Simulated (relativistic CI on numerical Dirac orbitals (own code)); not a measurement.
# Es⁷²⁺: computed level list

These numbers are calculated, not measured: Dirac-Coulomb-Breit CI, KLI orbitals optimised for each configuration, model QED, unscaled Slater integrals (own radial code, finite nucleus).

Configuration list (outside the closed core [Ne]): 3s2 3p6 3d9, 3s2 3p5 3d10, 3s 3p6 3d10, 3s2 3p6 3d8 4s, 3s2 3p6 3d8 4p, 3s2 3p4 3d10 4s, 3s2 3p6 3d8 4d, 3s2 3p5 3d9 4s, 3s2 3p6 3d8 4f, 3s2 3p4 3d10 4p, 3s2 3p4 3d10 4d, 3s2 3p6 3d7 4s2, 3s2 3p5 3d9 4p, 3s 3p5 3d10 4s, 3s2 3p6 3d7 4s 4p, 3s2 3p5 3d9 4d. Levels of other configurations are missing.

The lowest level is 3s2 3p6 3d9 2D_5/2, with 100 % of that term; Hund's rules for 3s2 3p6 3d9 give 2D with J = 5/2, in agreement.

| No. | Configuration | Term | J | E (eV) | % | Next component (%) |
| --- | --- | --- | --- | --- | --- | --- |
| 1 | 3s2 3p6 3d9 | 2D | 5/2 | 0.00 | 100 |  |
| 2 | 3s2 3p6 3d9 | 2D | 3/2 | 267.95 | 100 |  |
| 3 | 3s2 3p5 3d10 | 2P° | 3/2 | 839.22 | 100 |  |
| 4 | 3s2 3p5 3d10 | 2P° | 1/2 | 2212.72 | 100 |  |
| 5 | 3s 3p6 3d10 | 2S | 1/2 | 2606.15 | 100 |  |
| 6 | 3d8(3F) 4s | 4F | 9/2 | 3212.19 | 83 | 17 2G |
| 7 | 3d8(3F) 4s | 2F | 7/2 | 3217.01 | 61 | 22 4F |
| 8 | 3d8(1D) 4s | 2D | 5/2 | 3227.14 | 48 | 44 4P |
| 9 | 3d8(1D) 4s | 2D | 3/2 | 3229.69 | 49 | 35 2P |
| 10 | 3d8(1S) 4s | 2S | 1/2 | 3259.37 | 56 | 30 4P |
| 11 | 3d8(3F) 4p | 4D° | 7/2 | 3375.49 | 45 | 25 2F° |
| 12 | 3d8(3F) 4p | 2G° | 9/2 | 3377.40 | 41 | 26 4G° |
| 13 | 3d8(1D) 4p | 2P° | 3/2 | 3389.75 | 30 | 29 2D° |
| 14 | 3d8(1D) 4p | 2F° | 5/2 | 3390.79 | 39 | 30 2D° |
| 15 | 3d8(1S) 4p | 2P° | 1/2 | 3421.54 | 66 | 24 4D° |
| 16 | 3d8(3F) 4s | 4F | 7/2 | 3479.75 | 76 | 24 2F |
| 17 | 3d8(3F) 4s | 4F | 5/2 | 3481.23 | 63 | 36 2F |
| 18 | 3d8(3P) 4s | 4P | 5/2 | 3494.28 | 49 | 23 2F |
| 19 | 3d8(3P) 4s | 4P | 3/2 | 3495.67 | 29 | 26 2P |
| 20 | 3d8(1G) 4s | 2G | 9/2 | 3500.02 | 83 | 17 4F |
| 21 | 3d8(1G) 4s | 2G | 7/2 | 3501.45 | 82 | 15 2F |
| 22 | 3d8(3P) 4s | 4P | 3/2 | 3502.83 | 63 | 33 2P |
| 23 | 3d8(3P) 4s | 2P | 1/2 | 3506.00 | 67 | 33 4P |
| 24 | 3d8(3F) 4p | 4G° | 7/2 | 3642.67 | 54 | 19 2G° |
| 25 | 3d8(3F) 4p | 4F° | 5/2 | 3644.18 | 38 | 28 4D° |
| 26 | 3s2 3p6 3d8 4p | 2D° | 3/2 | 3656.93 | 26 | 23 4D° |
| 27 | 3d8(3P) 4p | 2D° | 5/2 | 3659.08 | 28 | 25 2F° |
| 28 | 3d8(1G) 4p | 2H° | 9/2 | 3662.19 | 62 | 29 2G° |
| 29 | 3d8(3P) 4p | 4P° | 1/2 | 3663.73 | 52 | 28 4D° |
| 30 | 3d8(1G) 4p | 2F° | 7/2 | 3666.32 | 53 | 33 2G° |
| 31 | 3d8(3P) 4p | 4D° | 3/2 | 3669.33 | 42 | 31 2P° |
| 32 | 3d8(3F) 4s | 4F | 3/2 | 3756.11 | 64 | 30 2D |
| 33 | 3d8(3F) 4s | 2F | 5/2 | 3758.06 | 37 | 30 2D |
| 34 | 3d8(1S) 4s | 2S | 1/2 | 3793.57 | 44 | 37 4P |
| 35 | 3d8(3F) 4p | 4G° | 11/2 | 3873.20 | 83 | 17 2H° |
| 36 | 3d8(3F) 4p | 2D° | 5/2 | 3877.65 | 58 | 21 2F° |
| 37 | 3d8(3F) 4p | 4F° | 9/2 | 3877.72 | 57 | 38 2G° |
| 38 | 3d8(3F) 4p | 2F° | 7/2 | 3877.99 | 53 | 32 4D° |
| 39 | 3d8(1D) 4p | 2D° | 5/2 | 3887.71 | 55 | 25 4P° |
| 40 | 3d8(1D) 4p | 2F° | 7/2 | 3892.53 | 47 | 43 4D° |
| 41 | 3d8(1D) 4p | 2P° | 1/2 | 3892.57 | 60 | 25 2S° |
| 42 | 3d8(3P) 4p | 2P° | 3/2 | 3894.10 | 51 | 27 2D° |
| 43 | 3d8(3F) 4p | 4G° | 5/2 | 3918.57 | 47 | 38 2F° |
| 44 | 3d8(1S) 4p | 2P° | 3/2 | 3922.73 | 55 | 15 2D° |
| 45 | 3d8(3F) 4p | 2D° | 3/2 | 3926.13 | 42 | 30 4F° |
| 46 | 3d8(1S) 4p | 2P° | 1/2 | 3957.90 | 56 | 32 4D° |
| 47 | 3s2 3p5 3d9 4s | 4F° | 9/2 | 4022.68 | 99 |  |
| 48 | 3s2 3p5 3d9 4s | 2F° | 7/2 | 4029.85 | 73 | 26 4F° |
| 49 | 3s2 3p5 3d9 4s | 2D° | 5/2 | 4040.95 | 49 | 40 4P° |
| 50 | 3s2 3p5 3d9 4s | 2D° | 3/2 | 4043.16 | 52 | 31 2P° |
| 51 | 3s2 3p5 3d9 4s | 4D° | 7/2 | 4063.52 | 73 | 23 2F° |
| 52 | 3s2 3p5 3d9 4s | 2D° | 5/2 | 4069.58 | 57 | 23 2F° |
| 53 | 3s2 3p5 3d9 4s | 2P° | 1/2 | 4081.85 | 78 | 11 4P° |
| 54 | 3s2 3p5 3d9 4s | 2P° | 3/2 | 4081.88 | 63 | 26 4P° |
| 55 | 3d8(3F) 4d | 4P | 5/2 | 4091.84 | 37 | 27 4D |
| 56 | 3d8(3F) 4d | 4F | 7/2 | 4097.39 | 30 | 29 4D |
| 57 | 3d8(3F) 4d | 2H | 11/2 | 4099.84 | 46 | 29 4H |
| 58 | 3d8(3F) 4d | 4G | 9/2 | 4102.87 | 31 | 31 2G |
| 59 | 3d8(1D) 4d | 2D | 3/2 | 4108.64 | 45 | 22 4D |
| 60 | 3d8(1D) 4d | 2F | 5/2 | 4110.44 | 39 | 19 2D |
| 61 | 3d8(1D) 4d | 2G | 7/2 | 4117.29 | 42 | 28 2F |
| 62 | 3d8(3P) 4d | 4P | 1/2 | 4117.87 | 35 | 35 2P |
| 63 | 3d8(3F) 4p | 4G° | 9/2 | 4141.35 | 68 | 25 2G° |
| 64 | 3d8(3F) 4p | 4D° | 5/2 | 4142.03 | 46 | 36 2F° |
| 65 | 3d8(3F) 4p | 4F° | 7/2 | 4144.11 | 57 | 20 2G° |
| 66 | 3d8(3F) 4p | 4D° | 3/2 | 4144.15 | 48 | 43 2D° |
| 67 | 3d8(1S) 4d | 2D | 3/2 | 4146.33 | 59 | 22 4F |
| 68 | 3d8(3P) 4p | 4P° | 5/2 | 4154.60 | 44 | 23 2D° |
| 69 | 3d8(3P) 4p | 4D° | 7/2 | 4156.04 | 44 | 25 2G° |
| 70 | 3d8(3P) 4p | 2D° | 3/2 | 4158.31 | 34 | 34 2P° |

Energies count from the lowest computed level; ° marks odd parity. Percentages are summed over parent terms; the parents shown are those of the largest component, closed shells are left out there.

The mean weight of the leading LS term, summed over parents, in these 70 levels is 56 %, and that of the leading jj configuration (from the same eigenvectors) 99 %, so jj coupling describes them better and the LS labels are nominal.

At this charge energies of transitions that change n are usually good to better than 1 %, and those within a shell (Δn = 0) to a few per cent.

LS names give the leading component of a level, which can be under half, so a name can repeat, a term be missing and a line seem to break the LS rules.

Time and hardware: the run behind this needed 0.8 s on one thread (processor not recorded).
